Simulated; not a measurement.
The numbers below are computed, except where a source is named.
Q: Level of theory: scalar-relativistic Kohn-Sham, exchange-only LDA, spin-unpolarised, spherical densities, finite nucleus; Fermi nuclear charge, rms radius of each element as measured or else 0.836 A^(1/3) + 0.57 fm (a radial shooting solver on a logarithmic mesh with Libxc functionals). Response by self-consistent Sternheimer equations with the Hartree and adiabatic exchange-only LDA kernel, the relativistic mass of each level held fixed and spin-orbit coupling left out. For heavy and open-shell atoms this level of theory can miss by tens of per cent. Rank Rf+, Rb2+, Po, Pr3+, Sm3+, C3+, H (NIST ground configurations) by static dipole polarisability, largest first.

A: Po 54.24, Rf+ 46.72, H 8.647, Pr3+ 7.538, Rb2+ 6.807, Sm3+ 6.597, C3+ 2.689 bohr^3.

Time and hardware: 7 timed runs behind this took 0.05 to 3.4 s of wall time each (median 0.65 s), on one thread (processor not recorded).
